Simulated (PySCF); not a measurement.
Species: Au(NCMe)(SH), C2H4AuNS (singlet state).
Geometry (PBE0-D3(BJ)/def2-SVP, Å), atoms numbered from 1 in this order:
```xyz
9
C2H4AuNS angstrom
Au     0.0917    0.0456   -2.2342
N      0.1076    0.0414   -0.2090
C      0.1250    0.0498    0.9443
C      0.1453    0.0581    2.3911
H      1.0500    0.5714    2.7477
H      0.1447   -0.9731    2.7730
H     -0.7400    0.5847    2.7759
S      0.1483    0.0873   -4.5008
H     -1.0727   -0.4651   -4.6881
```

The closed-shell ground state was solved at several levels (PySCF, density fitting, gas phase). Atoms past krypton carry effective core potentials; spin–orbit coupling is left out.

| level | basis functions | HOMO (eV) | LUMO (eV) | gap (eV) | dipole (D) |
| --- | --- | --- | --- | --- | --- |
| CAM-B3LYP/def2-SVPD | 154 | -6.95 | 0.17 | 7.12 | 10.42 |
| KT2/pcSseg-1 (def2-TZVP on Au) | 135 | -4.76 | -1.77 | 2.99 | 9.24 |

(1) What might PBE0/pcSseg-1 (def2-TZVP on Au) (135 basis functions) give for the same quantities?

(2) Over all these levels, which gives the widest orbital gap and which the narrowest?

(3) How far do the dipole and the HOMO energy spread over the levels?

Results:

(1) HOMO -5.69 eV, LUMO -0.84 eV, gap 4.85 eV, dipole 10.03 D.

(2) CAM-B3LYP/def2-SVPD (range-separated hybrid) has the widest, 7.12 eV, and KT2/pcSseg-1 (def2-TZVP on Au) (GGA) the narrowest, 2.99 eV. Functional and basis both differ between the two, so the spread mixes both effects.

(3) The dipole runs from 9.24 to 10.42 D (mean 9.90 D) and the HOMO from -6.95 to -4.76 eV.

Wall time of the runs with 9 atoms in the input: PBE0/pcSseg-1 Au:def2-TZVP NMR shielding, 12 s; KT2/pcSseg-1 Au:def2-TZVP NMR shielding, 17 s; TDDFT CAM-B3LYP/def2-SVPD, 38 s. They ran on one thread (processor not recorded). The times give a sense of scale, and aren't a controlled comparison.
